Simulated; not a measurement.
C$_{2}$H$_{2}$N$_{3}$, doublet (typed; the unrestricted solution is spin-contaminated), geometry from GFN2-xTB.

The program was given this input:
Input:
```yaml
crystal:
  periodic: [false, false, false]
  atoms:
    - {symbol: C, position_ang: [1.15103063, -0.07704044, -0.13352496]}
    - {symbol: N, position_ang: [0.38739531, -1.12905291, -0.11468461]}
    - {symbol: N, position_ang: [-0.84080544, -0.58618564, 0.05691775]}
    - {symbol: C, position_ang: [-0.72106642, 0.75689317, 0.12845024]}
    - {symbol: N, position_ang: [0.54227761, 1.09498140, 0.00861816]}
    - {symbol: H, position_ang: [-1.66218032, -1.17101222, 0.11174962]}
    - {symbol: H, position_ang: [-1.53967730, 1.43369588, 0.26273960]}
basis:
  gaussian:
    orbitals: 6-31G
    fitting: {mean_field: cc-pVTZ-JKFIT, correlation: cc-pVTZ-RIFIT}
magnetization: {spin_polarized: true, initial_magnetization: 1}
correlation: {method: ccsd_t}
```

What does this run give for the SCF-reference <S^2>, MP2 correlation energy, total energy, number of basis functions, coupled-cluster correlation energy (without the perturbative part)?


```yaml
SCF-reference <S^2>: 1.012
MP2 correlation energy: -0.4602 Eh
total_energy: -240.5221 Eh
number_of_basis_functions: 49
coupled-cluster correlation energy (without the perturbative part): -0.4943 Eh
```
